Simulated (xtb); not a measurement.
xtb input (GFN2-xTB):

```bash
xtb mol.xyz --gfn 2 --sp --chrg 1 --uhf 1
```
mol.xyz:
```
7

O      1.55919653    -0.41113020    -0.18678721
Si     0.00965688     0.00056836    -0.01004331
O     -0.89552179    -1.32599990     0.20733186
F     -0.21079318     0.99841460     1.20561488
F     -0.40715388     0.80802031    -1.30289704
H      1.92006693    -1.12628560     0.34196098
H     -1.80313751    -1.24254486     0.50982744
```

Output:

```
           -------------------------------------------------
          |                Calculation Setup                |
           -------------------------------------------------

           -------------------------------------------------
          |                 G F N 2 - x T B                 |
           -------------------------------------------------

        Reference                      10.1021/acs.jctc.8b01176
      * Hamiltonian:
        H0-scaling (s, p, d)           1.850000    2.230000    2.230000
        zeta-weighting                 0.500000
      * Dispersion:
        s8                             2.700000
        a1                             0.520000
        a2                             5.000000
        s9                             5.000000
      * Repulsion:
        kExp                           1.500000    1.000000
        rExp                           1.000000
      * Coulomb:
        alpha                          2.000000
        third order                    shell-resolved
        anisotropic                    true
        a3                             3.000000
        a5                             4.000000
        cn-shift                       1.200000
        cn-exp                         4.000000
        max-rad                        5.000000

          ...................................................
          :                      SETUP                      :
          :.................................................:
          :  # basis functions                  28          :
          :  # atomic orbitals                  27          :
          :  # shells                           13          :
          :  # electrons                        31          :
          :  max. iterations                   250          :
          :  Hamiltonian                  GFN2-xTB          :
          :  restarted?                      false          :
          :  GBSA solvation                  false          :
          :  PC potential                    false          :
          :  electronic temp.          300.0000000     K    :
          :  accuracy                    1.0000000          :
          :  -> integral cutoff          0.2500000E+02      :
          :  -> integral neglect         0.1000000E-07      :
          :  -> SCF convergence          0.1000000E-05 Eh   :
          :  -> wf. convergence          0.1000000E-03 e    :
          :  Broyden damping             0.4000000          :
          :  net charge                          1          :
          :  unpaired electrons                  1          :
          ...................................................

 iter      E             dE          RMSdq      gap      omega  full diag
   1    -19.9786568 -0.199787E+02  0.693E+00   12.00       0.0  T
   2    -19.9032605  0.753963E-01  0.544E+00   10.89       1.0  T
   3    -19.9871840 -0.839235E-01  0.387E+00   10.82       1.0  T
   4    -19.9619929  0.251911E-01  0.331E+00   10.71       1.0  T
   5    -19.9322773  0.297155E-01  0.360E+00   10.56       1.0  T
   6    -19.9911056 -0.588282E-01  0.226E+00   11.01       1.0  T
   7    -19.9987547 -0.764913E-02  0.203E+00   11.03       1.0  T
   8    -20.0193842 -0.206295E-01  0.119E+00   11.05       1.0  T
   9    -20.0250082 -0.562406E-02  0.848E-01   11.07       1.0  T
  10    -20.0286448 -0.363657E-02  0.444E-01   11.11       1.0  T
  11    -20.0291909 -0.546109E-03  0.298E-01   11.09       1.0  T
  12    -20.0247600  0.443090E-02  0.728E-01   11.10       1.0  T
  13    -20.0253019 -0.541861E-03  0.704E-01   11.10       1.0  T
  14    -20.0289107 -0.360879E-02  0.311E-01   11.10       1.0  T
  15    -20.0288937  0.169810E-04  0.305E-01   11.10       1.0  T
  16    -20.0294677 -0.574048E-03  0.145E-01   11.11       1.0  T
  17    -20.0296582 -0.190447E-03  0.305E-02   11.11       1.2  T
  18    -20.0296621 -0.389701E-05  0.195E-02   11.11       1.9  T
  19    -20.0296599  0.218562E-05  0.253E-02   11.11       1.5  T
  20    -20.0296642 -0.436262E-05  0.125E-02   11.11       3.0  T
  21    -20.0296657 -0.141957E-05  0.150E-03   11.11      25.2  T
  22    -20.0296657 -0.171513E-07  0.411E-04   11.11      91.9  T
  23    -20.0296657  0.371918E-08  0.733E-04   11.11      51.6  T

   *** convergence criteria satisfied after 23 iterations ***

         #    Occupation            Energy/Eh            Energy/eV
      -------------------------------------------------------------
         1        2.0000           -1.1768752             -32.0244
       ...           ...                  ...                  ...
        10        2.0000           -0.7896740             -21.4881
        11        2.0000           -0.7791062             -21.2006
        12        2.0000           -0.7731814             -21.0393
        13        1.9983           -0.7683260             -20.9072
        14        1.9913           -0.7667616             -20.8646
        15        1.5338           -0.7623886             -20.7456
        16        1.4766           -0.7621712             -20.7397 (HOMO)
        17                         -0.3538737              -9.6294 (LUMO)
        18                         -0.3524017              -9.5893
        19                         -0.3485860              -9.4855
        20                         -0.1874231              -5.1000
        21                         -0.1766528              -4.8070
       ...                                ...                  ...
        27                          0.7422768              20.1984
      -------------------------------------------------------------
                  HL-Gap            0.4082975 Eh           11.1103 eV
             Fermi-level           -0.6601412 Eh          -17.9634 eV

 SCC (total)                   0 d,  0 h,  0 min,  0.005 sec
 SCC setup                      ...        0 min,  0.000 sec (  1.471%)
 Dispersion                     ...        0 min,  0.000 sec (  0.686%)
 classical contributions        ...        0 min,  0.000 sec (  0.246%)
 integral evaluation            ...        0 min,  0.001 sec ( 14.879%)
 iterations                     ...        0 min,  0.004 sec ( 64.637%)
 molecular gradient             ...        0 min,  0.001 sec ( 16.662%)
 printout                       ...        0 min,  0.000 sec (  1.284%)

         :::::::::::::::::::::::::::::::::::::::::::::::::::::
         ::                     SUMMARY                     ::
         :::::::::::::::::::::::::::::::::::::::::::::::::::::
         :: total energy             -19.938487412278 Eh    ::
         :: gradient norm              0.031473344657 Eh/a0 ::
         :: HOMO-LUMO gap             11.110340348739 eV    ::
         ::.................................................::
         :: SCC energy               -20.029664672882 Eh    ::
         :: -> isotropic ES            0.157950943660 Eh    ::
         :: -> anisotropic ES         -0.000376442246 Eh    ::
         :: -> anisotropic XC         -0.002874382650 Eh    ::
         :: -> dispersion             -0.002814561722 Eh    ::
         :: repulsion energy           0.091177260604 Eh    ::
         :: add. restraining           0.000000000000 Eh    ::
         :: total charge               1.000000000000 e     ::
         :::::::::::::::::::::::::::::::::::::::::::::::::::::

           -------------------------------------------------
          |                Property Printout                |
           -------------------------------------------------

    * Orbital Energies and Occupations

         #    Occupation            Energy/Eh            Energy/eV
      -------------------------------------------------------------
         1        2.0000           -1.1768752             -32.0244
       ...           ...                  ...                  ...
         4        2.0000           -0.9619918             -26.1771
         5        2.0000           -0.9046690             -24.6173
         6        2.0000           -0.8613959             -23.4398
         7        2.0000           -0.8306851             -22.6041
         8        2.0000           -0.8083153             -21.9954
         9        2.0000           -0.7963229             -21.6690
        10        2.0000           -0.7896740             -21.4881
        11        2.0000           -0.7791062             -21.2006
        12        2.0000           -0.7731814             -21.0393
        13        1.9983           -0.7683260             -20.9072
        14        1.9913           -0.7667616             -20.8646
        15        1.5338           -0.7623886             -20.7456
        16        1.4766           -0.7621712             -20.7397 (HOMO)
        17                         -0.3538737              -9.6294 (LUMO)
        18                         -0.3524017              -9.5893
        19                         -0.3485860              -9.4855
        20                         -0.1874231              -5.1000
        21                         -0.1766528              -4.8070
        22                         -0.1683732              -4.5817
        23                         -0.0531112              -1.4452
        24                          0.1727897               4.7018
        25                          0.5154213              14.0253
        26                          0.6381040              17.3637
        27                          0.7422768              20.1984
      -------------------------------------------------------------
                  HL-Gap            0.4082975 Eh           11.1103 eV
             Fermi-level           -0.6601412 Eh          -17.9634 eV

     #   Z          covCN         q      C6AA      α(0)
     1   8 O        1.575    -0.216    17.647     5.669
     2  14 Si       2.960     0.729   160.861    27.730
     3   8 O        1.575    -0.248    18.163     5.751
     4   9 F        0.705    -0.067     9.961     3.727
     5   9 F        0.705    -0.044     9.757     3.688
     6   1 H        0.811     0.425     0.440     1.042
     7   1 H        0.810     0.421     0.446     1.049

 Mol. C6AA /au·bohr⁶  :        779.918374
 Mol. C8AA /au·bohr⁸  :      29268.724459
 Mol. α(0) /au        :         48.655228

Wiberg/Mayer (AO) data.
largest (>0.10) Wiberg bond orders for each atom

 ---------------------------------------------------------------------------
     #   Z sym  total        # sym  WBO       # sym  WBO       # sym  WBO
 ---------------------------------------------------------------------------
     1   8 O    2.172 --     2 Si   1.177     6 H    0.802
     2  14 Si   4.537 --     1 O    1.177     3 O    1.161     5 F    1.099
                             4 F    1.078
     3   8 O    2.178 --     2 Si   1.161     7 H    0.804
     4   9 F    1.293 --     2 Si   1.078
     5   9 F    1.318 --     2 Si   1.099
     6   1 H    0.819 --     1 O    0.802
     7   1 H    0.822 --     3 O    0.804
 ---------------------------------------------------------------------------

Topologies differ in total number of bonds
Writing topology from bond orders to xtbtopo.mol

molecular dipole:
                 x           y           z       tot (Debye)
 q only:       -0.037      -1.300       0.602
   full:       -0.139      -1.361       0.727       3.938
molecular quadrupole (traceless):
                xx          xy          yy          xz          yz          zz
 q only:        6.815      -0.546      -1.656      -0.032      -2.214      -5.159
  q+dip:        7.750      -0.802      -2.000       0.031      -2.588      -5.751
   full:        7.971      -0.748      -2.182       0.219      -2.565      -5.789

           -------------------------------------------------
          | TOTAL ENERGY              -19.938487412278 Eh   |
          | GRADIENT NORM               0.031473344657 Eh/α |
          | HOMO-LUMO GAP              11.110340348739 eV   |
           -------------------------------------------------
Note: The following floating-point exceptions are signalling: IEEE_DENORMAL
normal termination of xtb

------------------------------------------------------------------------
------------------------------------------------------------------------
 total:
 SCF:
```
